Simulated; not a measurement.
Md3+, 98 electrons, occupied as [Rn] 5f11 6d1 (not the ground configuration). Method: Dirac Kohn-Sham, PBEsol, spin-unpolarised, spherical densities, point nucleus; open shells fill j = l - 1/2 first; computed with a radial shooting solver on a logarithmic mesh with Libxc functionals.

Spin-orbit splittings of the eigenvalues, e(l+1/2) - e(l-1/2), with zeta = 2 splitting/(2l+1) and mean radii in bohr:

shell  occ.  splitting (eV)  zeta (eV)  <r> j=l-1/2  <r> j=l+1/2
2p        6               ?          ?      0.03876      0.05032
3p        6            1456      970.4       0.1188       0.1395
3d       10           276.9      110.7       0.1196       0.1255
4p        6           397.1      264.7       0.2712       0.3104
4d       10           69.91      27.96       0.3038       0.3149
4f       14           19.54      5.583       0.2971       0.3024
5p        6           104.2      69.45       0.5718       0.6536
5d       10           15.39      6.158       0.7114       0.7389
5f       11           2.368     0.6766       0.9959        1.024
6p        6           17.45      11.64        1.328        1.571
6d        1           1.321     0.5282        2.152        2.253

Estimate the 2p splitting.

Answer. 6167 eV (zeta = 4111 eV).

Cost: the calculation behind this took 0.22 s on one thread (processor not recorded).
